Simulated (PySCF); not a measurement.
GeF₄, SMILES [F][Ge]([F])([F])[F]. Atoms are numbered in the order given.

```xyz
5

F      0.9855     0.9855    -0.9855
Ge     0.0000     0.0000     0.0000
F     -0.9855     0.9855     0.9855
F     -0.9855    -0.9855    -0.9855
F      0.9855    -0.9855     0.9855
```

Geometry: TPSSh-D3(BJ)/def2-SVP. The isomer is the one that the SMILES or the coordinates give; other isomers of the formula were not compared.

Method: CAM-B3LYP/def2-TZVP run with PySCF.

ESP charges are fitted to the potential on shells at 1.4 to 2.0 van der Waals radii. Atomic charges (e):

```json
[
 {"atom": "F1", "ESP fit": "-0.29", "IAO": "-0.49", "Löwdin": "-0.08", "Mulliken": "-0.31", "meta-Löwdin": "-0.46"},
 {"atom": "Ge2", "ESP fit": "1.15", "IAO": "1.94", "Löwdin": "0.31", "Mulliken": "1.24", "meta-Löwdin": "1.85"},
 {"atom": "F3", "ESP fit": "-0.29", "IAO": "-0.49", "Löwdin": "-0.08", "Mulliken": "-0.31", "meta-Löwdin": "-0.46"},
 {"atom": "F4", "ESP fit": "-0.29", "IAO": "-0.49", "Löwdin": "-0.08", "Mulliken": "-0.31", "meta-Löwdin": "-0.46"},
 {"atom": "F5", "ESP fit": "-0.29", "IAO": "-0.49", "Löwdin": "-0.08", "Mulliken": "-0.31", "meta-Löwdin": "-0.46"}
]
```
